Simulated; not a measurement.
lead atom (Pb), triplet (core potentials on Pb).

Input for the program:
Input:
```yaml
crystal:
  periodic: [false, false, false]
  atoms:
    - {symbol: Pb, position_ang: [0.00000000, 0.00000000, 0.00000000]}
basis:
  gaussian:
    orbitals: def2-TZVPD
hamiltonian:
  xc: hf
magnetization: {spin_polarized: true, initial_magnetization: 2}
```

Q: What is the computed total energy (HF/def2-TZVPD)?

A: -191.8355 Eh

Q: What <S^2> does HF/def2-TZVPD give?

A: 2.010

Q: What is the computed number of basis functions (HF/def2-TZVPD)?

A: 56
